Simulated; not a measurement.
Reaction (formal exchange of groups at a Te–C bond): `FC#C[TeH]` + `OC[SiH2]F` → `OC[SiH2][TeH]` + `FC#CF`

Isolated molecules relaxed with PBE0-D4/def2-TZVP; ΔE leaves out vibrations. CBS: MP2 limit from def2 TZ/QZ plus the TZ coupled-cluster correction, frozen cores. This one scheme is used for every species. DFT in def2-TZVPP. def2 core potentials past Kr. For Te outer-core shells are correlated without core-valence functions, which leaves a few kJ/mol of doubt a bond. Each species was taken in one conformer, which may not be the lowest.

Q: Is it downhill or uphill in electronic energy at CCSD(T)/CBS, and by how much? (An estimate is asked.)

A: Computed: Uphill: ΔE = +2.23 eV.

Q: What do these levels give: PBE0-D4, ωB97X-V, HF/def2-TZVPP, SCS-MP2/def2-TZVPP, HF/def2-QZVPP, MP2/def2-QZVPP? (Best estimate.)

A: The calculation gave: PBE0-D4 1.93, ωB97X-V 2.10, HF/def2-TZVPP 2.29, SCS-MP2/def2-TZVPP 2.35, HF/def2-QZVPP 2.32, MP2/def2-QZVPP 2.32 eV.

Largest T1 diagnostic among the species: 0.013.

The D4 term adds −0.05 eV with B3LYP and −0.03 eV with PBE0; it sums over pairs of atoms, weighted by their polarisabilities, and B3LYP, whose exchange is more repulsive, gets the larger term. From PBE to PBE0 (25 % exact exchange), in def2-TZVPP and without D4, ΔE moves by +0.05 eV.

B3LYP here is the variant with VWN-RPA as its local correlation; programs differ in this.

Wall-clock times of runs on species here (4 to 10 atoms): PBE0-D4/def2-TZVPP single point (4 runs), 1.5 to 3.3 s each; CCSD(T)/def2-TZVPP single point (4 runs), 5.5 s to 3.1 min each. They ran on 2 to 4 threads of Arm Neoverse V1 (where recorded). Some hosts were shared, so the times are rough. The program was a development build.
